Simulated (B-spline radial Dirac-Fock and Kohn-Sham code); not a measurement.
# Am⁴¹⁺: scattering cross sections and density moments

System: americium as Am⁴¹⁺, [Kr] 4d10 4f8.

Level of theory: Dirac-Fock densities; a B-spline atomic structure program.

- Sum of ⟨r⟩: 10.96 bohr
- Sum of ⟨r²⟩: 3.277 bohr²
- Sum of ⟨1/r⟩: 774.06 per bohr
- Langevin diamagnetic susceptibility: -2.60 × 10⁻⁶ cm³/mol
- Lamb shielding (α²/3)Σ⟨1/r⟩: 13740 ppm

Coherent scattering is the Thomson cross section weighted by f₀², without anomalous dispersion; incoherent scattering is Klein-Nishina weighted by S. The Lamb formula is the non-relativistic shielding expression. Electron correlation is left out. A dash stands where the photon energy is too low for the approximation behind that column; near and below the binding energies the other columns are rough too.

| hν (keV) | coherent (b) | incoherent (b) | incoherent per electron (b) |
| --- | --- | --- | --- |
| 1 | 1934 | – | – |
| 2 | 1918 | – | – |
| 8.0478 | 1627 | – | – |
| 10 | 1493 | – | – |
| 17.4793 | 1005 | 6.567 | 0.122 |
| 50 | 281.1 | 15.74 | 0.291 |
| 100 | 96.02 | 19.19 | 0.355 |
| 500 | 5.594 | 14.83 | 0.275 |

Incoherent scattering overtakes coherent scattering between 100 and 500 keV.

Values without a named source are computed, but for edge energies of neutral atoms, which are taken from tables.
